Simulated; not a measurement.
Reactions of `CCCCCl`.

Calculated with an electronic-structure code (gas phase, PBE0-D4/def2-TZVP geometries, no zero-point term in ΔE). CCSD(T)/CBS adds triple-zeta CCSD(T) − MP2 to the extrapolated MP2 energy (def2 sets, frozen cores). This one scheme is used for every species, atoms too. DFT in def2-TZVPP. Open shells (•) are unrestricted, without spin–orbit coupling. Spin–orbit coupling would lower the free atoms: a little for C, Cl. One conformer a species, not always the lowest.

| reaction | CCSD(T)/CBS(def2) (kJ/mol) |
| --- | --- |
| `CCCCCl` + ethane → `CCCCCCl` + CH₄ | -10 |
| `CCCCCl` → 4 C• + Cl• + 9 H• | 5360 |
| `CCCCCl` + `N=C(F)Cl` → `C/N=C(/F)Cl` + `CCCCl` | 21 |
| `CCCCCl` → `CCC(C)Cl` | -13 |
| `CCCCCl` + `C=CC(=O)O` → `C=CC(=O)OCCCC` + HCl | ? |
| `CCCCCl` + CH₃OH → `CCCCOC` + HCl | 12 |
| `CCCCCl` + `O[SiH2]S` → `O[SiH](S)CCl` + propane | ? |
| `CCCCCl` + `OC(F)(F)F` → `CCOC(F)(F)F` + `CCCl` | ? |
| `CCCCCl` + H–F → `FCCCCl` + CH₄ | 35 |

Q: Fill in the missing values. (An estimate is asked.)

A: The calculation gave: `CCCCCl` + `C=CC(=O)O` → `C=CC(=O)OCCCC` + HCl: +14.6 kJ/mol; `CCCCCl` + `O[SiH2]S` → `O[SiH](S)CCl` + propane: -30.0 kJ/mol; `CCCCCl` + `OC(F)(F)F` → `CCOC(F)(F)F` + `CCCl`: +30.5 kJ/mol.

Largest T1 diagnostic: 0.015, for `C=CC(=O)O`.

Wall-clock times of runs on species here: PBE0-D4/def2-TZVP vibrational analysis (16 runs), 1.2 s to 3.3 min each. They ran on 2 to 4 threads of various AMD EPYC, Arm Neoverse and Intel Xeon processors (where recorded), plus one NVIDIA H100 GPU for one of the runs. Some shared hosts and GPUs; development build.
